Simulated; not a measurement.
The numbers below are computed, except where a source is named.
Question: The mean radii <r> (bohr) of the occupied orbitals of an atom or ion are listed with their occupations. Code: a radial shooting solver on a logarithmic mesh with Libxc functionals. Model: scalar-relativistic Kohn-Sham, TASK exchange with Perdew-Wang LDA correlation, spin-polarised, spherical densities, finite nucleus; meta-GGA in the generalised Kohn-Sham scheme; Fermi nuclear charge, rms radius of each element as measured or else 0.836 A^(1/3) + 0.57 fm.

orbital  occ.      <r>
1s down     1  0.01323
1s up       1  0.01323
2s up       1  0.05551
2s down     1  0.05551
2p up       3  0.05202
2p down     3  0.05202
3s up       1   0.1433
3s down     1   0.1433
3p up       3   0.1480
3p down     3   0.1480
3d up       5   0.1348
3d down     5   0.1348
4s up       1   0.3096
4s down     1   0.3096
4p up       3   0.3342
4p down     3   0.3342
4d up       5   0.3463
4d down     5   0.3463
4f up       7   0.3405
4f down     7   0.3404
5s up       1   0.6415
5s down     1   0.6400
5p up       3   0.7225
5p down     3   0.7202
5d up       5   0.8418
5d down     5   0.8388
6s up       1    1.381
6s down     1    1.396
6p up       3    1.637
6p down     3    1.667
5f up       4    1.204

Name the element and its charge. Open shells, if any, are filled with parallel spins first.

Answer: Z = 94, plutonium, charge +4: Pu4+ in [Rn] 5f4. The 1s radius gives Z: for a bare nucleus <r> = (2 gamma + 1)/(2Z) with gamma = sqrt(1 - (Z/c)^2), 0.01306 bohr for Z = 94, and screening makes it slightly larger (0.01323 here). The occupations add up to 90, and the charge is Z minus that.

Time and hardware: the calculation behind this took 0.44 s of wall time on one thread of Arm Neoverse N1. The host was shared with other jobs, which can slow a run.
